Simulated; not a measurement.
Values are calculated unless marked as measured or tabulated.
Species: the potassium ion K7+. Configuration: [Ne] 3s2 (the NIST ground configuration). Level of theory: scalar-relativistic Kohn-Sham, PBEsol, spin-polarised, spherical densities, finite nucleus; Fermi nuclear charge, rms radius 3.4349 fm (a radial shooting solver on a logarithmic mesh with Libxc functionals).

Unscreened Slater integrals over Kohn-Sham orbitals (eV). They are taken over the spin-up orbitals.

integral    value
F0(3s,3s)  22.539
F0(3s,2p)  29.648
G1(3s,2p)  2.7130
F0(3s,2s)  29.229
G0(3s,2s)  2.1580
F0(3s,1s)  33.133
G0(3s,1s)  1.2447
F0(2p,2p)  71.851
F2(2p,2p)  33.576
F0(2p,2s)  67.115
G1(2p,2s)  39.354
F0(2p,1s)  99.547
G1(2p,1s)  15.439
F0(2s,2s)  64.002
F0(2s,1s)  90.142
G0(2s,1s)  7.8233
F0(1s,1s)  315.71

Run time: the run behind this took 0.08 s on one thread (processor not recorded).
